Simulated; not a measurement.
Species: the ytterbium ion Yb44+. Configuration: [Ar] 3d7.5 4f0.5 (fractional occupations, a model configuration).

All-electron calculation, scalar-relativistic Kohn-Sham, AM05, spin-polarised, spherical densities, point nucleus; open shells are filled with parallel spins first (spin-orbit coupling, left out, can overturn this in heavy ions). Program: a radial shooting solver on a logarithmic mesh with Libxc functionals.

Energy parts (eV):
part                      energy
total                 -342816.61
kinetic                376628.33
electron-nucleus      -775568.15
Hartree                 61535.42
exchange-correlation    -5412.20

Orbitals (lengths in bohr, moments of r in powers of bohr):
| orbital | occ. | eigenvalue (eV) | <r^2> | <r^4> |
|---|---|---|---|---|
| 1s up | 1 | -63555.21 | 0.0005302 | 7.560e-07 |
| 1s down | 1 | -63554.93 | 0.0005302 | 7.560e-07 |
| 2s up | 1 | -12680.25 | 0.008158 | 0.0001142 |
| 2s down | 1 | -12669.69 | 0.008151 | 0.0001140 |
| 2p up | 3 | -11460.12 | 0.006657 | 0.00008727 |
| 2p down | 3 | -11451.67 | 0.006649 | 0.00008706 |
| 3s up | 1 | -4460.548 | 0.05028 | 0.003743 |
| 3s down | 1 | -4448.152 | 0.05034 | 0.003752 |
| 3p up | 3 | -4091.873 | 0.04987 | 0.003817 |
| 3p down | 3 | -4079.324 | 0.04994 | 0.003829 |
| 3d up | 5 | -3675.930 | 0.04017 | 0.002740 |
| 3d down | 2.5 | -3660.933 | 0.04027 | 0.002756 |
| 4f up | 0.5 | -1763.906 | 0.1553 | 0.03637 |
| 4f down | 0 | -1755.335 | 0.1562 | 0.03683 |

The highest occupied level is 4f up at -1763.9 eV. Spin moment in Bohr magnetons: 3.

The calculation behind this needed 0.17 s (wall time) on one thread (processor not recorded).
